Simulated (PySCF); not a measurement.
Al(H)2(OH)(HOMe) (CH7AlO2), SMILES CO.[OH][AlH2] (of its parts, which are bonded in the computed structure), neutral, multiplicity 1.

Geometry optimised at B3LYP-D3(BJ)/def2-SVP. The structure was generated by enumeration; whether it is a known compound was not checked.

Method: B3LYP-D3(BJ)/def2-SVP (PySCF).

Frequencies are harmonic and unscaled.

| mode | ν (cm⁻¹) | IR (km/mol) | moving atoms (share of kinetic energy) |
|---|---|---|---|
| 1 | 57 | 6.4 | O 39 %, H 36 %, C 15 %, Al 10 % |
| 2 | 107 | 18.2 | H 93 % |
| 3 | 168 | 33.8 | O 59 %, H 19 %, C 18 % |
| 4 | 237 | 18.5 | H 58 %, O 20 %, C 18 % |
| 5 | 269 | 100.7 | H 75 %, O 16 % |
| 6 | 329 | 21.7 | H 60 %, Al 21 %, O 12 % |
| 7 | 401 | 39.9 | O 48 %, Al 26 %, H 24 % |
| 8 | 483 | 51.8 | H 95 % |
| 9 | 553 | 106.7 | H 82 %, O 9 %, Al 8 % |
| 10 | 656 | 213.6 | H 76 %, O 15 %, Al 9 % |
| 11 | 736 | 246.5 | H 67 %, O 24 %, Al 9 % |
| 12 | 777 | 210.3 | H 61 %, O 24 %, Al 14 % |
| 13 | 830 | 245.8 | H 63 %, Al 24 %, O 12 % |
| 14 | 1035 | 63.9 | C 46 %, O 38 %, H 16 % |
| 15 | 1107 | 92.5 | H 83 %, C 8 %, O 8 % |
| 16 | 1172 | 0.4 | H 79 %, C 17 % |
| 17 | 1347 | 40.5 | H 75 %, C 14 %, O 11 % |
| 18 | 1447 | 2.1 | H 93 % |
| 19 | 1478 | 6.9 | H 94 % |
| 20 | 1483 | 6.6 | H 96 % |
| 21 | 1870 | 372.0 | H 95 % |
| 22 | 1889 | 138.2 | H 98 % |
| 23 | 3046 | 41.9 | H 97 % |
| 24 | 3141 | 18.1 | H 90 %, C 10 % |
| 25 | 3188 | 1.7 | H 90 %, C 10 % |
| 26 | 3825 | 111.2 | H 94 % |
| 27 | 3920 | 60.2 | H 94 % |
